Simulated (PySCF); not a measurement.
# How the electrostatic solvation energy scales with the dielectric constant

System: Cl$_{2}$FGa, singlet, at a GFN2-xTB geometry (such geometries of metal compounds can be far from the true shape). Level: M062X/6-31G (PySCF). Sums are taken with unrounded values, so a last digit can differ.

IEF-PCM at a fixed geometry gives E(solvent) - E(gas) = -10.39 kcal/mol in water (ε = 78.3553). Other solvents: methanol (ε = 32.613), dichloromethane (ε = 8.93), chloroform (ε = 4.7113), toluene (ε = 2.3741).

Estimate the other solvents by scaling with f(ε) = (ε - 1)/(2ε + 1) (Onsager, for a dipole).

f = 0.4905 for water; each estimate is -10.39 × f(ε)/0.4905.
| solvent | f(ε) | estimate (kcal/mol) | IEF-PCM run (kcal/mol) |
|---|---|---|---|
| methanol | 0.4774 | -10.12 | -10.08 |
| dichloromethane | 0.4205 | -8.91 | -8.74 |
| chloroform | 0.3561 | -7.55 | -7.27 |
| toluene | 0.2390 | -5.07 | -4.73 |
The scaling leaves out higher multipoles, the cavity's shape and the solute's polarisation. Cavity and dispersion terms are in neither column.
